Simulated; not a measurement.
Isoelectronic series with 27 electrons, each ion in its NIST ground configuration. All-electron calculation, Dirac Kohn-Sham, PBE, spin-unpolarised, spherical densities, point nucleus; open shells fill j = l - 1/2 first. Program: a radial shooting solver on a logarithmic mesh with Libxc functionals. Total energies (hartree) and orbital eigenvalues (eV) (* marks an orbital that is empty in some or all of the ions):

ion,configuration,E (hartree),4s1/2*,3d5/2,3d3/2
Co,[Ar] 3d7 4s2,-1393.18741,-5.4675,-8.1024,-8.2945
Ge5+,[Ar] 3d9,-2091.77599,-68.3312,-104.0426,-104.6847
Rb10+,[Ar] 3d9,-2947.04944,-184.1592,-296.8298,-298.5246
Mo15+,[Ar] 3d9,-3961.07042,-346.4709,-568.7569,-572.3898
Ag20+,[Ar] 3d9,-5137.32600,-555.0456,-917.7269,-924.5723
Te25+,[Ar] 3d9,-6480.23458,-810.5357,-1342.994,-1354.789
La30+,[Ar] 3d9,-7995.1650,-1114.052,-1844.248,-1863.266
Sm35+,[Ar] 3d9,-9688.5629,-1467.074,-2421.375,-2450.509
Ho40+,[Ar] 3d9,-11568.1468,-1871.457,-3074.368,-3117.211
Hf45+,[Ar] 3d9,-13643.1808,-2329.467,-3803.291,-3864.224
Ir50+,[Ar] 3d9,-15924.8494,-2843.865,-4608.255,-4692.537
Pb55+,[Ar] 3d9,-18426.7787,-3418.014,-5489.404,-5603.270
Fr60+,[Ar] 3d9,-21165.7758,-4056.046,-6446.905,-6597.669
U65+,[Ar] 3d9,-24162.9083,-4763.096,-7480.940,-7677.100
Bk70+,[Ar] 3d9,-27445.1366,-5545.654,-8591.694,-8843.039
No75+,[Ar] 3d9,-31047.8896,-6412.119,-9779.333,-10097.06
Bh80+,[Ar] 3d9,-35019.3563,-7373.689,-11043.99,-11440.82

Cost: 17 timed runs behind this took 0.08 to 0.09 s of wall time each (median 0.08 s), on one thread (processor not recorded).
